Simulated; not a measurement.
Q: Rn41+, configuration [Kr] 4d9. Method: non-relativistic Kohn-Sham, PBE, spin-polarised, spherical densities, point nucleus; open shells are filled with parallel spins first (spin-orbit coupling, left out, can overturn this in heavy ions); relativity is left out, which matters for an element this heavy; computed with a radial shooting solver on a logarithmic mesh with Libxc functionals. Some entries of the table are withheld. Estimate them.

orbital  occ.  eigenvalue (eV)  <1/r> (bohr^-1)  r(max) (bohr)
1s up       1        -89039.30            85.44        0.01168
1s down     1        -89039.27            85.44        0.01168
2s up       1        -16666.73            20.19        0.06332
2s down     1        -16665.32            20.19        0.06332
2p up       3        -16142.64            20.23        0.04905
2p down     3        -16141.56            20.23        0.04905
3s up       1        -5382.734            7.979         0.1713
3s down     1        -5382.020            7.981         0.1713
3p up       3        -5136.548            7.934         0.1607
3p down     3        -5135.843            7.935         0.1607
3d up       5        -4680.183            7.855         0.1257
3d down     5        -4679.143            7.855         0.1258
4s up       1        -2391.331            3.891         0.3606
4s down     1        -2388.797            3.889         0.3607
4p up       3        -2279.834            3.835            (1)
4p down     3        -2277.269            3.833            (2)
4d up       5        -2078.604            3.728         0.3396
4d down     4        -2075.955            3.726         0.3396
5s up       0        -1343.445            2.230         0.6519
5s down     0        -1342.439            2.229         0.6522
5p up       0              (3)            2.193         0.6562
5p down     0              (4)            2.192         0.6565

A: 
(1) 4p up r(max) (bohr): 0.3559
(2) 4p down r(max) (bohr): 0.3560
(3) 5p up eigenvalue (eV): -1289.992
(4) 5p down eigenvalue (eV): -1288.995

Timing: the calculation behind this took 0.16 s of wall time on one thread (processor not recorded).
